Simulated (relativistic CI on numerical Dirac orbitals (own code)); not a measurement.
## What each ingredient does to the levels of Md⁴⁴⁺

Base calculation: Dirac-Coulomb-Breit CI, separate exchange-only KLI orbitals for each configuration, QED by a radiative potential, unscaled Slater integrals.

Configuration list (outside the closed core [Ar] 3d10): 4s²4p⁶4d¹⁰4f¹¹, 4s²4p⁶4d⁹4f¹², 4s²4p⁶4d¹⁰4f¹⁰5s, 4s²4p⁶4d⁸4f¹³, 4s²4p⁶4d¹⁰4f⁹5s², 4s²4p⁶4d¹⁰4f¹⁰5p, 4s²4p⁵4d¹⁰4f¹², 4s²4p⁶4d¹⁰4f⁹5s5p, 4s²4p⁶4d¹⁰4f¹⁰5d, 4s²4p⁶4d⁹4f¹¹5s, 4s²4p⁶4d¹⁰4f⁹5p², 4s²4p⁴4d¹⁰4f¹³, 4s²4p⁶4d⁹4f¹⁰5s², 4s4p⁶4d¹⁰4f¹², 4s²4p⁵4d⁹4f¹³, 4s²4p⁶4d¹⁰4f¹⁰6s, 4p⁶4d¹⁰4f¹³, 4s4p⁶4d⁹4f¹³, 4s4p⁶4d¹⁰4f¹¹5s, 4s4p⁵4d¹⁰4f¹³, 4p⁶4d¹⁰4f¹²5s, 4p⁶4d¹⁰4f¹²5p. Levels of other configurations are missing.

Variants: (1) configuration mixing switched off. Shifts of the energy above 4s²4p⁶4d¹⁰4f¹¹ ⁴I°15/2, in cm⁻¹, for the lowest level and the first level of each name with at least 55 % of one term (blank where a level changes its place among those of its configuration and J or its character, or is not in the variant):

| Level | Base | Δ(1) |
| --- | --- | --- |
| 4s²4p⁶4d¹⁰4f¹¹ ⁴I°15/2 | 0 | 0 |
| 4s²4p⁶4d¹⁰4f¹¹ ²D°5/2 | 116438 | +6192 |
| 4s²4p⁶4d¹⁰4f¹¹ ⁴I°13/2 | 158996 | -112 |
| 4s²4p⁶4d¹⁰4f¹¹ ⁴F°7/2 | 211656 | +2859 |
| 4s²4p⁶4d¹⁰4f¹¹ ²K°15/2 | 220255 | +55 |
| 4s²4p⁶4d¹⁰4f¹¹ ⁴G°9/2 | 236750 | +2965 |
| 4s²4p⁶4d¹⁰4f¹¹ ²P°1/2 | 254919 | +6924 |
| 4s²4p⁶4d¹⁰4f¹¹ ²I°13/2 | 262420 | +1753 |
| 4s²4p⁶4d¹⁰4f¹¹ ²L°17/2 | 278538 | -851 |
| 4s²4p⁶4d¹⁰4f¹¹ ⁴D°7/2 | 281035 | +4435 |
| 4s²4p⁶4d¹⁰4f¹¹ ⁴I°11/2 | 340669 | +936 |
| 4s²4p⁶4d¹⁰4f¹¹ ²G°7/2 | 361736 | +4398 |
| 4s²4p⁶4d¹⁰4f¹¹ ²K°13/2 | 407158 | +1061 |
| 4s²4p⁶4d¹⁰4f¹¹ ²L°15/2 | 436617 | -591 |
| 4s²4p⁶4d¹⁰4f¹¹ ⁴D°1/2 | 448888 | +5339 |
| 4s²4p⁶4d¹⁰4f¹⁰5s ⁶I17/2 | 2696494 | -1142 |
| 4s²4p⁶4d¹⁰4f¹⁰5s ⁶I15/2 | 2859790 | -1120 |

At this charge energies of transitions that change n are usually good to better than 1 %, and those within a shell (Δn = 0) to a few per cent.

Ionisation energy from the two ground configurations alone: base 2220.92 eV. The NIST ASD value (theoretical) is 2110 eV. The gap of more than 2 % comes from missing correlation, or from a tabulated value that is itself an estimate.

LS names give the leading component of a level, which can be under half, so a name can repeat, a term be missing and a line seem to break the LS rules.

Run times: two timed runs behind this took 20 s of wall time each, on one thread (processor not recorded).
